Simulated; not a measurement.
Name a neutral molecule of C, N, O, Si and H with HOMO–LUMO gap (PBE/def2-TZVPP) between 3.70 and 4.00 eV and HOMO energy (PBE0/def2-TZVPP) between -7.55 and -7.25 eV (PBE0-D4/def2-TZVP geometry).

`OC1N=C1[SiH3]` (3.77 eV, -7.39 eV); `N=C1O[SiH2]1` (3.86 eV, -7.28 eV); `C=N[SiH2][SiH2]O` (3.75 eV, -7.51 eV); `C=N[SiH2]O[SiH3]` (3.76 eV, -7.31 eV). Other molecules can fit too; these were computed, each in one conformer that needn't be the lowest.

Wall-clock times of runs on species here: PBE0-D4/def2-TZVP vibrational analysis (4 runs), 75 s to 3.2 min each. They ran on 2 to 4 threads of various Arm Neoverse processors (where recorded). Some shared hosts; development build.
